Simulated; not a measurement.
Reactions of C2H3F2GeN, SMILES `[CH3][Ge]([F])([F])[C]#N`.

Program: an electronic-structure code. Geometries: PBE0-D4/def2-TZVP. ΔE: electronic, gas phase. CBS: MP2 limit from def2 TZ/QZ plus the TZ coupled-cluster correction, frozen cores. This one scheme is used for every species, atoms too. Functionals use def2-TZVPP. No spin–orbit coupling; open shells (•) take unrestricted orbitals. Spin–orbit coupling would lower the free atoms: a little for C, F; clearly for Ge. Bonds to Br, Ge are less sure, by a few kJ/mol each and by 10 to 20 or more in all where they break to atoms, as the def2 sets lack core-valence functions. Scalar relativity is left out up to krypton. One conformer a species, not always the lowest.

```tsv
reaction	r2SCAN-D4 (kcal/mol)	PBE-D4 (kcal/mol)	ωB97M-V (kcal/mol)	CCSD(T)/CBS(def2) (kcal/mol)
`[CH3][Ge]([F])([F])[C]#N` → `[F][Ge][F]` + `CC#N`	13.8	7.4	10.5	14.0
`[CH3][Ge]([F])([F])[C]#N` + H₂O → `[CH3][Ge]([OH])([F])[F]` + `C#N`	-10.5	-8.9	-10.0	-9.5
`[CH3][Ge]([F])([F])[C]#N` + HCl → `[CH3][Ge]([F])([F])[Cl]` + `C#N`	-17.2	-16.4	-16.5	-15.9
`[CH3][Ge]([F])([F])[C]#N` + `BNCC` → `BN(C)CC` + `N#[C][GeH]([F])[F]`	20.8	19.9	20.6	20.7
`[CH3][Ge]([F])([F])[C]#N` → 2 C• + 2 F• + Ge• + 3 H• + N•	886.0	912.2	886.1	888.2
`[CH3][Ge]([F])([F])[C]#N` + `[OH][GeH]([OH])[F]` → `C[O][GeH]([OH])[F]` + `N#[C][GeH]([F])[F]`	27.1	26.3	26.8	27.7
`[CH3][Ge]([F])([F])[C]#N` + `Oc1ccncc1` → `[CH3][Ge]([OH])([F])[F]` + `N#Cc1ccncc1`	-20.0	-19.0	-18.8	-20.8
`[CH3][Ge]([F])([F])[C]#N` + H₂ → `[CH3][GeH]([F])[F]` + `C#N`	-1.1	-1.5	-1.8	-1.8
`[CH3][Ge]([F])([F])[C]#N` + `CCCCSC` → `C[S][Ge]([CH3])([F])[F]` + `CCCCC#N`	-20.7	-20.5	-18.8	-18.3
`[CH3][Ge]([F])([F])[C]#N` + HBr → `[CH3][Ge]([F])([F])[Br]` + `C#N`	-18.4	-18.0	-17.5	-17.4
```

Largest T1 diagnostic: 0.015, for `[F][Ge][F]`.

Wall-clock times of runs on species here (2 to 18 atoms): PBE-D4/def2-TZVPP single point (22 runs), 0.1 to 12 s each on 2 to 4 threads, plus one NVIDIA H100 GPU for 4 of the runs; PBE0-D4/def2-TZVP vibrational analysis (19 runs), 0.15 s to 17 min each on 2 to 4 threads, plus one NVIDIA H100 GPU for 3 of the runs. They ran on various AMD EPYC, Arm Neoverse and Intel Xeon processors (where recorded). Some hosts and some GPUs were shared, so the times are rough. The program was a development build.
